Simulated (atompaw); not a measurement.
**Tl (Z = 81): PAW (atompaw) pseudisation with LDA (PW92), scalar-relativistic reference atom.**

| Property | Result |
| --- | --- |
| Element | thallium |
| Generator | atompaw 4.2.0.5 |
| Type | PAW |
| Functional | LDA (PW92) |
| Relativity | scalar-relativistic |
| Frozen core | [Xe] 4f14 |
| Valence charge | 13 |
| Reference configuration | 5d10 6s2 6p0 (charge +1) |
| Partial waves | 6s (bound): rc 2.75 bohr; 6s channel at 0.5 Ry: rc 2.75 bohr; 6p (bound, empty): rc 2.75 bohr; 6p channel at 2.35 Ry: rc 2.75 bohr; 5d (bound): rc 2.75 bohr; 5d channel at -1 Ry: rc 2.75 bohr |
| Local potential | troulliermartins scheme with l = 3 at 0 Ry, radius 2.15 bohr |
| Core correction | smooth core density matched at 1.85 bohr |
| Augmentation charge | sinc compensation charge, radius 2.55 bohr; PAW radius 2.75 bohr; waves and projectors: custom polynom gramschmidtortho |

Problem. Does this generation succeed?

Solution. No. atompaw 4.2.0.5 stopped with "atompaw: The overlap operator has at least one negative eigenvalue!": the overlap operator built from these waves and projectors is not positive definite.

The atompaw run behind this lasted 11 s of wall time on one thread (processor not recorded).
